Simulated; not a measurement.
Input and output for `COB(N)OC`.

```yaml
crystal:
  periodic: [false, false, false]
  atoms:
    - {symbol: C, position_ang: [-2.047656, 0.521046, -0.167885]}
    - {symbol: O, position_ang: [-0.590228, 0.481272, 0.219487]}
    - {symbol: B, position_ang: [0.235152, -0.431327, -0.324719]}
    - {symbol: N, position_ang: [0.126614, -1.247143, -1.287027]}
    - {symbol: O, position_ang: [1.514026, -0.408604, 0.366463]}
    - {symbol: C, position_ang: [1.995228, 0.615413, 1.365755]}
    - {symbol: H, position_ang: [-2.454746, 1.307875, 0.280081]}
    - {symbol: H, position_ang: [-2.428567, -0.235623, -0.156686]}
    - {symbol: H, position_ang: [-1.817832, 0.706132, -1.259320]}
    - {symbol: H, position_ang: [0.733442, -1.989742, -1.552789]}
    - {symbol: H, position_ang: [-0.788389, -1.380784, -1.691382]}
    - {symbol: H, position_ang: [1.792737, 1.528571, 0.953776]}
    - {symbol: H, position_ang: [1.361325, 0.534805, 2.207631]}
    - {symbol: H, position_ang: [2.834834, 0.470640, 1.544914]}
basis:
  gaussian: {orbitals: def2-mTZVP}
hamiltonian: {xc: {name: PBE-QIDH}}
output: {forces: true}
```

```sh
$ dft run in.yaml --threads 8 --pin off --events-out ev --progress --plain --max-ram 18278MiB
```

It prints (some lines left out):

```
Functional definition: PBE-QIDH
1390 factors; integrals over basis functions are off by at most 1.1e-3 eV
mean field evaluation 1: about -8437.3169 eV, gradient 5.9e1 eV
mean field evaluation 2: about -8437.4021 eV, gradient 5.9e1 eV
mean field evaluation 4: about -8443.8508 eV, gradient 6.1e0 eV
mean field evaluation 8: about -8443.9194 eV, gradient 4.8e-1 eV
mean field evaluation 16: about -8443.9198 eV, gradient 2.2e-4 eV
mean field -8443.91980847 eV, -310.3083294669 hartree, gradient 4.4e-6 eV, S^2 0.000000; 0 other end points of the search recorded, 0 dependent functions left out
6 core orbitals not correlated: weight in the atoms' cores, before any rotation towards them, 1.000 or more for the frozen orbitals, at most 0.000 for the correlated occupied ones
reference -8443.91982260 eV, -310.3083299861 hartree; 18, 18 occupied and 124, 124 virtual orbitals, 1390 factors
second order -28.30138052 eV of doubles, -0.00000000 eV of singles
Total energy: -8453.35361611 eV, -310.6550155030 hartree
Atom 0 at    -2.047656     0.521046    -0.167885 Å, force    13.092156    12.397304    -5.037542 eV/Å
Atom 1 at    -0.590228     0.481272     0.219487 Å, force    -3.401042     0.234917     0.736945 eV/Å
Atom 2 at     0.235152    -0.431327    -0.324719 Å, force     4.809894     5.349555     8.254728 eV/Å
Atom 3 at     0.126614    -1.247143    -1.287027 Å, force    -2.637191    -5.015959    -6.385222 eV/Å
Atom 4 at     1.514026    -0.408604     0.366463 Å, force     0.397023     0.468292     0.146682 eV/Å
Atom 5 at     1.995228     0.615413     1.365755 Å, force   -15.141990    -1.018405    -4.562735 eV/Å
Atom 6 at    -2.454746     1.307875     0.280081 Å, force    -1.797467     2.933524     1.852194 eV/Å
Atom 7 at    -2.428567    -0.235623    -0.156686 Å, force    -7.816502   -15.442562     1.408818 eV/Å
Atom 8 at    -1.817832     0.706132    -1.259320 Å, force    -1.596263     0.497529     0.825155 eV/Å
Atom 9 at     0.733442    -1.989742    -1.552789 Å, force     0.559640     0.006154     0.166484 eV/Å
Atom 10 at    -0.788389    -1.380784    -1.691382 Å, force     0.193111    -0.108891    -0.200331 eV/Å
Atom 11 at     1.792737     1.528571     0.953776 Å, force    -0.088658     2.510271    -1.021861 eV/Å
Atom 12 at     1.361325     0.534805     2.207631 Å, force    -0.402971    -0.180775     1.119514 eV/Å
Atom 13 at     2.834834     0.470640     1.544914 Å, force    13.830261    -2.630953     2.697170 eV/Å
Dipole moment:    -0.523729    -0.112481    -0.242122 e Å
```

It took 4 s on 8 threads of an Arm Neoverse V1 on a shared host, with 0.6 GiB of host memory at the peak.
